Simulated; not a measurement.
Results at the PBE0-D4/def2-TZVP geometry: zero-point energy (PBE0-D4/def2-TZVP) 103.4 kJ/mol; HOMO energy (PBE0/def2-TZVPP) -6.59 eV; HOMO–LUMO gap (PBE0/def2-TZVPP) 4.47 eV.

Task: Which molecule gave them?
A. `F[CH]1[AlH][GeH2]1`
B. `N=C(O)Cl`
C. `C/C=C(\N)F`
D. `F[SiH]1[SiH2][GeH2]1`

Result: A. The others give `F[SiH]1[SiH2][GeH2]1`: 114.3, -6.97, 5.49; `C/C=C(\N)F`: 235.5, -6.05, 6.93; `N=C(O)Cl`: 98.1, -8.48, 8.62.

Wall times of runs on species here: PBE0-D4/def2-TZVP vibrational analysis (4 runs), 58 s to 2.8 min each. They ran on 2 to 4 threads of Arm Neoverse V1 (where recorded). Some shared hosts; development build.
